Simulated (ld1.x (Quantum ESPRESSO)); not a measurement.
**Al: excitation energies, all-electron against PAW**

| Item | Value |
| --- | --- |
| Element | Al |
| Generator | ld1.x (Quantum ESPRESSO) 7.5 |
| Type | PAW |
| Functional | BLYP |
| Relativity | fully relativistic |
| Frozen core | [He] |
| Valence charge | 11 |
| Reference configuration | 2s2 2p6 3s2 3p0 (charge +1) |
| Partial waves | 2s (bound): rcut 1.00, rcutus 1.25 bohr; 3s (bound): rcut 1.00, rcutus 1.25 bohr; 2p (bound): rcut 1.15, rcutus 1.20 bohr; 3p (bound, empty): rcut 1.15, rcutus 1.20 bohr |
| Local potential | all-electron potential smoothed inside 0.95 bohr (lloc = -1) |
| Core correction | Bessel-smoothed model core inside 1.05 bohr |
| Augmentation charge | BESSEL, radius 0.95 bohr |

Open shells are filled in proportion to 2j + 1 (rel_dist='average').

Energies are relative to the spin-unpolarised reference configuration 2s2 2p6 3s2 3p0; without spin polarisation the order of configurations can differ from experiment. Not all tests gave a result: 1 of 7 tests not solved or not reliable. Left out of the table: 2s2 2p5 3s2 3p1 (solver errors, printed error -1399 eV).

```csv
valence configuration,charge,ΔE all-electron (eV),error AE − PS (meV)
2s2 2p6 3s2 3p1,0,-5.627,-3.6
2s2 2p6 3s1 3p0,+2,19.216,-4.2
2s2 2p6 3s0 3p0,+3,47.924,-47
2s2 2p6 3s2 3p0.5,+0.5,-3.615,-1.2
2s2 2p6 3s1 3p1,+1,5.841,-21
2s2 2p6 3s0 3p3,0,4.958,-103
```

Levels in the configuration 2s2 2p6 3s2 3p1:

```tsv
level	all-electron (eV)	pseudo (eV)
2s j=1/2	-107.930	-107.812
2p j=1/2	-69.899	-69.729
2p j=3/2	-69.456	-69.287
3s j=1/2	-7.630	-7.640
3p j=1/2	-2.574	-2.570
3p j=3/2	-2.558	-2.553
```

The ghost test of this file was not conclusive.

Run time: the calculation behind this took 1.8 s of wall time on one thread (processor not recorded).
